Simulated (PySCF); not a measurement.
Compound: C₄H₄ClF₃O.
SMILES: `O=C(Cl)CCC(F)(F)F`

Level of theory: PySCF, TDDFT B3LYP/def2-SVPD, vertical, gas phase, core orbitals frozen in the response. Isolated species at its GFN2-xTB geometry (one conformer only). Torsions of this conformer, `[O:1]=[C:2]([Cl:3])[CH2:4][CH2:5][C:6]([F:7])([F:8])[F:9]`: O1–C2–C4–C5 -19°, C2–C4–C5–C6 -83°, C4–C5–C6–F7 -64°.

Each state is given a Gaussian of 0.3 eV full width at half maximum, with ε(max) = 2.175×10⁸ f / Δν̃ (Δν̃ the width in cm⁻¹). The width is an assumption, not a result. The curve ends short of the highest state used, and states not computed would add to its high-energy end.

| λ (nm) | ε (L mol⁻¹ cm⁻¹) |
| --- | --- |
| 158.7 | 7365 |
| 161.1 | 2851 |
| 163.5 | 556 |
| 165.9 | 56 |
| 168.3 | 3 |
| 170.7 | 1 |
| 173.1 | 17 |
| 175.5 | 133 |
| 177.9 | 558 |
| 180.3 | 1320 |
| 182.7 | 1834 |
| 185.1 | 1558 |
| 187.5 | 840 |
| 189.9 | 298 |
| 192.3 | 73 |
| 194.7 | 15 |
| 197.1 | 6 |
| 199.5 | 6 |
| 201.9 | 4 |
| 204.3 | 3 |
| 206.7 | 1 |
| 209.1 | 0 |
| 211.5 | 0 |
| 213.9 | 0 |
| 216.3 | 0 |
| 218.7 | 0 |
| 221.1 | 0 |
| 223.5 | 0 |
| 225.9 | 0 |
| 228.3 | 1 |
| 230.7 | 1 |
| 233.1 | 2 |
| 235.5 | 3 |
| 237.9 | 4 |
| 240.3 | 4 |
| 242.7 | 3 |
| 245.1 | 2 |
| 247.5 | 1 |
| 249.9 | 1 |
| 252.3 | 0 |
| 254.7 | 0 |
| 257.1 | 0 |
| 259.5 | 0 |
| 261.9 | 0 |

Question: Locate the maxima and give the states behind the curve.

Answer: 183 nm (6.77 eV), ε about 1800, made up of S3 (100%) (ε in L mol⁻¹ cm⁻¹; maxima over ε = 5, shares over 10%). At its high-energy end, 7.81 eV, the curve is still rising (ε about 7300, from S4 and S5). The states used: S1 5.18 eV (f 0.0000); S2 6.22 eV (f 0.0001); S3 6.77 eV (f 0.021); S4 7.86 eV (f 0.051); S5 7.94 eV (f 0.055); S6 8.15 eV (f 0.042); S7 8.20 eV (f 0.0041); S8 8.41 eV (f 0.184).

Question: On this curve, what absorbance would a 10⁻³ mol/L sample give at 193 nm over a 1 cm path?

Answer: 193 nm is 6.424 eV, where ε is about 46 L mol⁻¹ cm⁻¹, so A = ε c l ≈ 0.046 (Beer–Lambert, with the gas-phase spectrum and the assumed width).

Question: What would ε be at 6.77 eV, the highest of these maxima, with half the width (0.15 eV)?

Answer: About 3690 L mol⁻¹ cm⁻¹ against 1850, a factor of about 2.00; a lone state at its own centre would give exactly 2.

Question: Coming from long wavelengths, where does ε first pass 100 L mol⁻¹ cm⁻¹?

Answer: At about 192 nm (6.47 eV), 1.28 eV above S1.

Run time: the TDDFT B3LYP/def2-SVPD run behind this (13 atoms in its input) needed 75 s (wall time) on one thread of Arm Neoverse V1, with a peak memory of 0.92 GiB. The host was shared with other jobs.
